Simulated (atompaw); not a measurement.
**Plane-wave convergence, PAW (atompaw) potential for nobelium (No)**

```
Element                 : No (Z = 102)
Generator               : atompaw 4.2.0.5
Type                    : PAW
Functional              : PBEsol
Relativity              : scalar-relativistic
Frozen core             : [Xe] 4f14 5d10
Valence charge          : 24
Reference configuration : 5f14 6s2 6p6 6d0 7s1 7p1
Partial waves           : 6s (bound): rc 2.15 bohr; 7s (bound): rc 3.00 bohr; 6p (bound): rc 1.85 bohr; 7p (bound): rc 3.00 bohr; 6d (bound, empty): rc 3.00 bohr; 6d channel at 1 Ry: rc 3.00 bohr; 5f (bound): rc 1.60 bohr; 5f channel at 0.35 Ry: rc 1.60 bohr
Local potential         : vpsmatchnc scheme with l = 4 at 0 Ry, radius 2.45 bohr
Core correction         : smooth core density matched at 1.75 bohr
Augmentation charge     : besselshape compensation charge, radius 2.40 bohr; PAW radius 3.00 bohr; waves and projectors: custom polynom vanderbiltortho
```

The pseudo-atom Hamiltonian at the reference potential is diagonalised in spherical Bessel functions j_l(qr) that vanish at 20 bohr, with q² up to the cutoff. All-electron valence levels (Ry): 6s -4.8685, 7s -0.3965, 6p -2.0423, 7p -0.1210, 6d -0.1149, 5f -0.5804.

How do the lowest levels (Ry) of each channel move with the cutoff, and are there ghosts?

```csv
cutoff (Ry),s #1,s #2,p #1,p #2,d #1,d #2,f #1,Σ f·Δε (mRy)
8,-4.8272,-0.3963,-1.6698,-0.1209,-0.1133,0.0320,0.0734,11472.3
18,-4.8678,-0.3965,-2.0417,-0.1210,-0.1149,0.0317,0.0734,9158.8
40,-4.8685,-0.3965,-2.0423,-0.1210,-0.1149,0.0317,-0.5565,334.4
60,-4.8685,-0.3965,-2.0423,-0.1210,-0.1149,0.0317,-0.5754,70.3
110,-4.8685,-0.3965,-2.0423,-0.1210,-0.1149,0.0317,-0.5802,3.4
180,-4.8685,-0.3965,-2.0423,-0.1210,-0.1149,0.0317,-0.5804,0.3
400,-4.8685,-0.3965,-2.0423,-0.1210,-0.1149,0.0317,-0.5804,0.0
```

Result: no extra level below or beside the all-electron valence levels (s, p, d, f tested); 10 mRy is reached at 80 Ry and 1 mRy at 140 Ry.

The atompaw run behind this took 29 s of wall time on one thread (processor not recorded).
